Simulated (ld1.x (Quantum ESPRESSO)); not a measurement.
## Building the PAW potential for Cs (PBE, scalar-relativistic).

ld1.x (Quantum ESPRESSO) 7.5 was run on this input:

```
&input
   title='Cs', zed=55., rel=1, dft='PBE', iswitch=3,
   config='[Xe] 5d0 6s0 6p1',
   nld=3, rlderiv=4.20, eminld=-4.0, emaxld=5.0, deld=0.02
 /
 &inputp
   pseudotype=3, lpaw=.true., tm=.true., lloc=-1, rcloc=3.35,
   nlcc=.true., new_core_ps=.true., rcore=1.55,
   which_augfun='BESSEL', rmatch_augfun=2.00,
   file_pseudopw='Cs.UPF', file_wfcaegen='ae.wfc', file_wfcncgen='nc.wfc', file_beta='beta', file_chi='chi', file_wfcusgen='us.wfc'
 /
6
5S  1  0   2.00   0.00  2.30  2.60  0.0
6S  2  0   0.00   0.00  2.30  2.60  0.0
5P  2  1   6.00   0.00  2.90  3.35  0.0
6P  3  1   1.00   0.00  2.90  3.35  0.0
5D  3  2   0.00   0.00  3.00  3.85  0.0
5D  3  2   0.00   4.00  3.00  3.85  0.0
 &test
   configts(1)='5s2 5p6 5d0 6s0 6p1'
 /
```

Command:

```bash
ld1.x < Cs.in > Cs.out
```

Resulting log (shortened: banner, matrices, multipoles, cross overlaps and the repeated all-electron block are left out):

```
Program LD1 v.7.5
     --------------------------- All-electron run ----------------------------

     Cs
     scalar relativistic calculation

     atomic number is 55.00
     dft =PBE   lsd =0 sic =0 latt =0  beta=0.20 tr2=1.0E-14
     Exchange-correlation= PBE
                           (   1   4   3   4   0   0   0)
     mesh =1251 r(mesh) = 101.25750 a.u. xmin = -7.00 dx = 0.01250
     1 Ry =  13.60569312 eV, c = 137.03599908

     n l     nl                  e(Ry)          e(Ha)          e(eV)
     1 0     1S 1( 2.00)     -2631.3567     -1315.6783    -35801.4316
     2 0     2S 1( 2.00)      -412.8328      -206.4164     -5616.8765
     2 1     2P 1( 6.00)      -370.3273      -185.1637     -5038.5598
     3 0     3S 1( 2.00)       -85.9000       -42.9500     -1168.7287
     3 1     3P 1( 6.00)       -72.2233       -36.1117      -982.6483
     4 0     4S 1( 2.00)       -16.2848        -8.1424      -221.5664
     4 1     4P 1( 6.00)       -11.9130        -5.9565      -162.0843
     3 2     3D 1(10.00)       -52.1552       -26.0776      -709.6072
     5 0     5S 1( 2.00)        -2.0575        -1.0287       -27.9931
     5 1     5P 1( 6.00)        -1.0839        -0.5419       -14.7470
     4 2     4D 1(10.00)        -5.5506        -2.7753       -75.5201
     5 2     5D 1( 0.00)        -0.0814        -0.0407        -1.1070
     6 0     6S 1( 0.00)        -0.1984        -0.0992        -2.6995
     6 1     6P 1( 1.00)        -0.0952        -0.0476        -1.2955

     final scf error:  3.5E-15 reached in  24 iterations

     Etot =  -15573.766826 Ry,   -7786.883413 Ha, -211891.892202 eV

     Ekin =   16409.232064 Ry,    8204.616032 Ha,  223258.975844 eV
     Encl =  -37682.897909 Ry,  -18841.448955 Ha, -512701.944938 eV
     Eh   =    6083.827462 Ry,    3041.913731 Ha,   82774.689465 eV
     Exc  =    -383.928443 Ry,    -191.964221 Ha,   -5223.612573 eV

     normalization and overlap integrals

     s(1S/1S) =  1.000000  <r> =   0.0261  <r2> =    0.0009  r(max) =   0.0169
     s(2S/2S) =  1.000000  <r> =   0.1121  <r2> =    0.0148  r(max) =   0.0947
     s(2P/2P) =  1.000000  <r> =   0.0982  <r2> =    0.0118  r(max) =   0.0765
     s(3S/3S) =  1.000000  <r> =   0.2990  <r2> =    0.1022  r(max) =   0.2739
     s(3P/3P) =  1.000000  <r> =   0.2970  <r2> =    0.1023  r(max) =   0.2672
     s(4S/4S) =  1.000000  <r> =   0.6947  <r2> =    0.5447  r(max) =   0.6409
     s(4P/4P) =  1.000000  <r> =   0.7394  <r2> =    0.6221  r(max) =   0.6738
     s(3D/3D) =  1.000000  <r> =   0.2736  <r2> =    0.0884  r(max) =   0.2215
     s(5S/5S) =  1.000000  <r> =   1.7396  <r2> =    3.4109  r(max) =   1.5375
     s(5P/5P) =  1.000000  <r> =   2.0771  <r2> =    4.9192  r(max) =   1.7863
     s(4D/4D) =  1.000000  <r> =   0.8366  <r2> =    0.8151  r(max) =   0.7172
     s(5D/5D) =  1.000000  <r> =   5.2488  <r2> =   35.2405  r(max) =   3.0577
     s(6S/6S) =  1.000000  <r> =   5.5986  <r2> =   35.8041  r(max) =   4.5616
     s(6P/6P) =  1.000000  <r> =   7.7589  <r2> =   67.9350  r(max) =   6.8051

     ------------------------ End of All-electron run ------------------------

     --------------------- Generating PAW atomic setup --------------------

      Generating local potential from pseudized AE potential:
      Matching radius rcloc =   3.3500

      Local pseudo, rcloc= 3.379 Estimated cut-off energy=     2.15 Ry

      Computing core charge for nlcc:

       r > 1.56 : true rho core
      Core charge pseudized with two Bessel functions
      Integrated core pseudo-charge :   9.80
      Wfc-us  5S rcutus= 2.632  Estimated cut-off energy=     7.81 Ry
      Wfc-us  6S rcutus= 2.632  Estimated cut-off energy=    15.47 Ry
      Wfc-us  5P rcutus= 3.379  Estimated cut-off energy=     7.49 Ry
      Wfc-us  6P rcutus= 3.379  Estimated cut-off energy=    13.90 Ry
      Wfc-us  5D rcutus= 3.829  Estimated cut-off energy=     7.65 Ry
      Wfc-us  5D rcutus= 3.829  Estimated cut-off energy=    11.98 Ry

     Required augmentation: BESSEL   radius:    2.000000
     Suggested rho cutoff for augmentation:  24.23 Ry

     Estimated PAW energy = -415.599381 Ryd

     ------------------- End of pseudopotential generation -------------------

     Computing logarithmic derivative in   4.20568
     Computing logarithmic derivative in   4.20568
     Computing the partial wave expansion
     R is outside the sphere for l=    0 j= 0.00
     R is outside the sphere for l=    0 j= 0.00
     R is outside the sphere for l=    1 j= 0.00
     R is outside the sphere for l=    1 j= 0.00
     R is outside the sphere for l=    2 j= 0.00
     R is outside the sphere for l=    2 j= 0.00

     ---------------------- Testing the pseudopotential ----------------------

     Cs
     scalar relativistic calculation

     atomic number is 55.00   valence charge is  9.00
     dft = SLA  PW   PBX  PBC   lsd =0 sic =0 latt =0  beta=0.20 tr2=1.0E-14
     mesh =1251 r(mesh) = 101.25750 xmin = -7.00 dx = 0.01250

     n l     nl             e AE (Ry)        e PS (Ry)    De AE-PS (Ry)
     1 0     5S   1( 2.00)       -2.05745       -2.05745       -0.00001
     2 1     5P   1( 6.00)       -1.08389       -1.08388       -0.00000
     3 2     5D   1( 0.00)       -0.08136       -0.08136       -0.00000
     2 0     6S   1( 0.00)       -0.19841       -0.19841       -0.00000
     3 1     6P   1( 1.00)       -0.09521       -0.09521       -0.00000

     eps = 6.3E-15  iter =  4

     Etot =  -15573.766826 Ry,   -7786.883413 Ha, -211891.892202 eV
     Etotps =  -415.599379 Ry,    -207.799690 Ha,   -5654.517619 eV

     Ekin =      73.053893 Ry,      36.526947 Ha,     993.948850 eV
     Encl =    -136.196675 Ry,     -68.098337 Ha,   -1853.050159 eV
     Ehrt =      31.471857 Ry,      15.735929 Ha,     428.196431 eV
     Ecxc =    -383.928455 Ry,    -191.964228 Ha,   -5223.612741 eV
     (Ecc =     -16.721309 Ry,      -8.360655 Ha,    -227.505002 eV)

     ---------------------- End of pseudopotential test ----------------------
```

The ghost test of this file was not conclusive. Its overlap operator is not positive definite in a basis up to 400 Ry (lowest eigenvalue s -0.31), so the file is unfit for use: the generalised eigenproblem breaks down once the basis is large enough, and its test numbers describe a broken file.

Generation and configuration tests took about 1.6 s on one core of a shared server CPU.

Transferability test of the new file with ld1.x, input:

```
&input
   title='Cs', zed=55., rel=1, dft='PBE', iswitch=2,
   config='[Xe] 5d0 6s0 6p1'
 /
 &test
   file_pseudo='Cs.UPF', nconf=8,
   configts(1)='5s2 5p6 5d0 6s0 6p1',
   configts(2)='5s2 5p6 5d0 6s1 6p0',
   configts(3)='5s2 5p6 5d0 6s0 6p0',
   configts(4)='5s2 5p6 5d0 6s0.5 6p0',
   configts(5)='5s1 5p6 5d0 6s1 6p0',
   configts(6)='5s2 5p6 5d1 6s0 6p0',
   configts(7)='5s2 5p5 5d0 6s1 6p0',
   configts(8)='5s2 5p6 5d0.5 6s0.5 6p0'
 /
```

```bash
ld1.x < Cs.test.in > Cs.test.out
```

Pseudopotential blocks of its output, shortened (energy terms left out):

```
     ---------------------- Testing the pseudopotential ----------------------

     n l     nl             e AE (Ry)        e PS (Ry)    De AE-PS (Ry)
     1 0     5S   1( 2.00)       -2.05745       -2.05745       -0.00001
     2 1     5P   1( 6.00)       -1.08389       -1.08388       -0.00000
     3 2     5D   1( 0.00)       -0.08136       -0.08136       -0.00000
     2 0     6S   1( 0.00)       -0.19841       -0.19841       -0.00000
     3 1     6P   1( 1.00)       -0.09521       -0.09521       -0.00000

     eps = 6.3E-15  iter =  4

     Etot =  -15573.766826 Ry,   -7786.883413 Ha, -211891.892202 eV
     Etotps =  -415.599379 Ry,    -207.799690 Ha,   -5654.517619 eV

     ---------------------- End of pseudopotential test ----------------------

          ---------------------- Testing the pseudopotential ----------------------

     n l     nl             e AE (Ry)        e PS (Ry)    De AE-PS (Ry)
     1 0     5S   1( 2.00)       -1.96474       -1.96491        0.00018
     2 1     5P   1( 6.00)       -0.99354       -0.99366        0.00012
     3 2     5D   1( 0.00)       -0.02820       -0.02822        0.00002
     2 0     6S   1( 1.00)       -0.15333       -0.15337        0.00004
     3 1     6P   1( 0.00)       -0.05427       -0.05437        0.00010

     eps = 2.7E-15  iter = 10

     Etot =  -15573.867606 Ry,   -7786.933803 Ha, -211893.263388 eV
     Etotps =  -415.700122 Ry,    -207.850061 Ha,   -5655.888296 eV
     dEtot_ae =      -0.100780 Ry
     dEtot_ps =      -0.100743 Ry,   Delta E=      -0.000037 Ry

     ---------------------- End of pseudopotential test ----------------------

          ---------------------- Testing the pseudopotential ----------------------

     n l     nl             e AE (Ry)        e PS (Ry)    De AE-PS (Ry)
     1 0     5S   1( 2.00)       -2.34740       -2.34744        0.00003
     2 1     5P   1( 6.00)       -1.37222       -1.37219       -0.00004
     3 2     5D   1( 0.00)       -0.32319       -0.32310       -0.00009
     2 0     6S   1( 0.00)       -0.41445       -0.41437       -0.00008
     3 1     6P   1( 0.00)       -0.25144       -0.25161        0.00017

     eps = 5.2E-15  iter =  9

     Etot =  -15573.583621 Ry,   -7786.791811 Ha, -211889.399574 eV
     Etotps =  -415.416156 Ry,    -207.708078 Ha,   -5652.024742 eV
     dEtot_ae =       0.183205 Ry
     dEtot_ps =       0.183223 Ry,   Delta E=      -0.000018 Ry

     ---------------------- End of pseudopotential test ----------------------

          ---------------------- Testing the pseudopotential ----------------------

     n l     nl             e AE (Ry)        e PS (Ry)    De AE-PS (Ry)
     1 0     5S   1( 2.00)       -2.14318       -2.14306       -0.00011
     2 1     5P   1( 6.00)       -1.17062       -1.17047       -0.00015
     3 2     5D   1( 0.00)       -0.16437       -0.16430       -0.00007
     2 0     6S   1( 0.50)       -0.28179       -0.28173       -0.00005
     3 1     6P   1( 0.00)       -0.15685       -0.15692        0.00007

     eps = 1.4E-15  iter =  9

     Etot =  -15573.759516 Ry,   -7786.879758 Ha, -211891.792741 eV
     Etotps =  -415.592024 Ry,    -207.796012 Ha,   -5654.417548 eV
     dEtot_ae =       0.007310 Ry
     dEtot_ps =       0.007355 Ry,   Delta E=      -0.000045 Ry

     ---------------------- End of pseudopotential test ----------------------
```

The test run then stopped with an error in new_paw_hamiltonian: “negative rho”.
